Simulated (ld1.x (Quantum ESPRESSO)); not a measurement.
## francium (Fr): TM pseudisation with PBEsol, scalar-relativistic reference atom.

| Property | Result |
| --- | --- |
| Element | francium (Fr) |
| Generator | ld1.x (Quantum ESPRESSO) 7.5 |
| Type | norm-conserving Troullier–Martins (Kleinman–Bylander form) |
| Functional | PBEsol |
| Relativity | scalar-relativistic |
| Frozen core | [Xe] 4f14 5d10 |
| Valence charge | 9 |
| Reference configuration | 6s2 6p6 7s1 7p0 |
| Partial waves | 6p (bound): rc 3.75 bohr; 6d channel at 0.25 Ry: rc 3.35 bohr; 6s (bound): rc 1.60 bohr |
| Local potential | the s channel |
| Core correction | none |

Occupied shells without a wave of their own: 7s. They enter only through the test configuration that unscreens the potential.

**Question.** Does this generation succeed?

**Answer.** No. ld1.x (Quantum ESPRESSO) 7.5 stopped with "run_pseudo: Errors in PS-KS equation": the pseudo-atom solver did not find the valence states with the expected number of nodes, which is the usual sign of a ghost state. Before that it printed "Warning: n=2, l=0 expected 1 nodes, found 0".

Time and hardware: the calculation behind this lasted 1.1 s of wall time on one thread (processor not recorded).
